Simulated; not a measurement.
Zn+, configuration [Ar] 3d10 4s1.

Calculated with a radial shooting solver on a logarithmic mesh with Libxc functionals: non-relativistic Kohn-Sham, exchange-only PBE, spin-polarised, spherical densities, point nucleus; open shells are filled with parallel spins first.

Energy parts (hartree):
part                   energy
total             -1777.46353
kinetic            1777.46353
electron-nucleus  -4248.94385
Hartree             763.22380
exchange            -69.20702

Orbitals (lengths in bohr, moments of r in powers of bohr; r(max) is where P^2 peaks):
| orbital | occ. | eigenvalue (hartree) | <r^4> | r(max) | <r^2> |
|---|---|---|---|---|---|
| 1s up | 1 | -345.9886 | 0.00003118 | 0.03371 | 0.003500 |
| 1s down | 1 | -345.9871 | 0.00003118 | 0.03371 | 0.003500 |
| 2s down | 1 | -41.91743 | 0.006699 | 0.1925 | 0.06222 |
| 2s up | 1 | -41.91661 | 0.006698 | 0.1925 | 0.06222 |
| 2p down | 3 | -36.98518 | 0.004796 | 0.1535 | 0.04884 |
| 2p up | 3 | -36.98492 | 0.004795 | 0.1534 | 0.04883 |
| 3s up | 1 | -4.90022 | 0.5021 | 0.5968 | 0.5540 |
| 3s down | 1 | -4.89991 | 0.4993 | 0.5968 | 0.5530 |
| 3p up | 3 | -3.33532 | 0.6659 | 0.5959 | 0.6113 |
| 3p down | 3 | -3.33413 | 0.6581 | 0.5958 | 0.6089 |
| 3d up | 5 | -0.70115 | 3.572 | 0.5650 | 1.102 |
| 3d down | 5 | -0.69293 | 3.191 | 0.5641 | 1.054 |
| 4s up | 1 | -0.50448 | 81.01 | 2.040 | 6.994 |
| 4s down | 0 | -0.45403 | 82.86 | 2.029 | 7.040 |

The highest occupied level is 4s up at -13.728 eV. The electron density at the nucleus is 1.846e+04 e/bohr^3. Virial ratio -V/T = 2.00000. The spin density at the nucleus is 7.743 e/bohr^3 (1s 0.052, 2s 0.067, 3s -0.107, 4s 7.732), a Fermi contact field of 406 T. The density falls to 0.001 e/bohr^3 at r = 3.67 bohr. Spin moment in Bohr magnetons: 1. Summed over all electrons, <r^2> = 22.96 bohr^2, which gives a Langevin (diamagnetic) susceptibility term of -18.2 x 10^-6 cm^3/mol.

Run time: the run behind this needed 0.21 s (wall time) on one thread (processor not recorded).
